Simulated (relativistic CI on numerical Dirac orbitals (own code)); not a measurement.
Inner-shell lines of Cs XXXI

Computed by Dirac-Coulomb-Breit CI, separate exchange-only KLI orbitals for each configuration, model QED (radiative potential, 1s self-energy scaled to tabulated hydrogen-like ionisation energies), unscaled Slater integrals (own radial code, finite nucleus).

Configuration list (outside the closed core 1s2 2p6 3s2 3p6): 2s²3d⁷, 2s3d⁷4p. Levels of other configurations are missing.

The table holds the strongest lines. The upper levels have an inner-shell vacancy. Auger decay, open to those above the ionisation limit, is not computed, and radiative decays to configurations outside the model are missing too. Absolute energies can be off by a few tenths of a per cent, so close lines can change order. LS names give the leading component, which can be well under half, for lower levels too. Brackets number the levels in order of energy.

```
E (eV)                  Upper              Lower   A (s⁻¹)  gA (s⁻¹)
5877.5   2s3d⁷4p ⁴G°11/2 [21]   2s²3d⁷ ⁴F9/2 [1]  1.89e+13  2.26e+14
5879.0    2s3d⁷4p ⁶G°7/2 [26]   2s²3d⁷ ²D5/2 [3]  1.57e+13  1.25e+14
5883.0   2s3d⁷4p ²I°13/2 [45]  2s²3d⁷ ²H11/2 [9]  2.20e+13  3.09e+14
5883.1   2s3d⁷4p ⁴G°11/2 [41]   2s²3d⁷ ²G9/2 [5]  1.78e+13  2.14e+14
5890.2  2s3d⁷4p ²I°11/2 [112]  2s²3d⁷ ²H9/2 [14]  1.70e+13  2.04e+14
5900.5   2s3d⁷4p ⁶F°11/2 [38]   2s²3d⁷ ⁴F9/2 [1]  1.15e+13  1.38e+14
5900.6    2s3d⁷4p ⁴D°5/2 [63]   2s²3d⁷ ⁴F7/2 [4]  1.93e+13  1.16e+14
5901.6    2s3d⁷4p ⁴D°5/2 [87]   2s²3d⁷ ⁴P5/2 [7]  1.89e+13  1.13e+14
5904.7    2s3d⁷4p ⁴F°9/2 [42]   2s²3d⁷ ⁴F9/2 [1]  1.22e+13  1.22e+14
5905.4    2s3d⁷4p ⁴D°7/2 [43]   2s²3d⁷ ⁴F9/2 [1]  3.08e+13  2.47e+14
5907.4  2s3d⁷4p ⁴G°11/2 [104]   2s²3d⁷ ²G9/2 [5]  1.25e+13  1.50e+14
5907.4   2s3d⁷4p ⁴F°9/2 [106]   2s²3d⁷ ²G9/2 [5]  2.21e+13  2.21e+14
5908.4    2s3d⁷4p ⁴G°7/2 [80]   2s²3d⁷ ²D5/2 [3]  1.53e+13  1.22e+14
5908.8  2s3d⁷4p ⁴H°13/2 [123]  2s²3d⁷ ²H11/2 [9]  8.18e+12  1.15e+14
5909.1   2s3d⁷4p ²G°9/2 [126]  2s²3d⁷ ²H11/2 [9]  1.75e+13  1.75e+14
5909.7   2s3d⁷4p ²F°7/2 [113]   2s²3d⁷ ²G9/2 [5]  3.13e+13  2.51e+14
5910.2   2s3d⁷4p ²H°9/2 [143]  2s²3d⁷ ²G7/2 [10]  2.07e+13  2.07e+14
5910.2   2s3d⁷4p ⁶G°11/2 [51]   2s²3d⁷ ⁴F9/2 [1]  1.68e+13  2.01e+14
5910.6  2s3d⁷4p ⁴G°11/2 [181]  2s²3d⁷ ²H9/2 [14]  1.30e+13  1.56e+14
5911.4   2s3d⁷4p ²G°7/2 [165]  2s²3d⁷ ²F5/2 [11]  1.71e+13  1.36e+14
5911.8   2s3d⁷4p ²G°7/2 [153]  2s²3d⁷ ²G7/2 [10]  1.53e+13  1.22e+14
5912.0   2s3d⁷4p ²F°5/2 [167]  2s²3d⁷ ²F5/2 [11]  2.02e+13  1.21e+14
5912.2  2s3d⁷4p ²I°13/2 [142]  2s²3d⁷ ²H11/2 [9]  2.42e+13  3.39e+14
5912.3   2s3d⁷4p ²F°7/2 [222]  2s²3d⁷ ²D5/2 [19]  2.32e+13  1.86e+14
5912.3   2s3d⁷4p ²D°5/2 [223]  2s²3d⁷ ²D5/2 [19]  1.96e+13  1.17e+14
5913.1   2s3d⁷4p ²D°5/2 [156]  2s²3d⁷ ²G7/2 [10]  1.96e+13  1.18e+14
5914.3   2s3d⁷4p ²F°7/2 [206]  2s²3d⁷ ²F7/2 [16]  1.99e+13  1.59e+14
5914.6   2s3d⁷4p ⁴D°7/2 [178]  2s²3d⁷ ²D5/2 [12]  2.21e+13  1.77e+14
5915.2  2s3d⁷4p ²H°11/2 [155]  2s²3d⁷ ²H11/2 [9]  1.89e+13  2.27e+14
5915.2   2s3d⁷4p ²G°7/2 [197]  2s²3d⁷ ²H9/2 [14]  1.99e+13  1.59e+14
5915.3   2s3d⁷4p ²H°9/2 [198]  2s²3d⁷ ²H9/2 [14]  2.09e+13  2.09e+14
5915.4   2s3d⁷4p ²F°5/2 [226]  2s²3d⁷ ²D3/2 [18]  2.68e+13  1.61e+14
5915.8   2s3d⁷4p ²G°9/2 [134]   2s²3d⁷ ²G9/2 [5]  1.15e+13  1.15e+14
5915.8  2s3d⁷4p ²H°11/2 [199]  2s²3d⁷ ²H9/2 [14]  1.99e+13  2.38e+14
5916.6   2s3d⁷4p ²G°9/2 [213]  2s²3d⁷ ²F7/2 [16]  1.96e+13  1.96e+14
```

Cost: the run behind this took 0.24 s on one thread (processor not recorded).
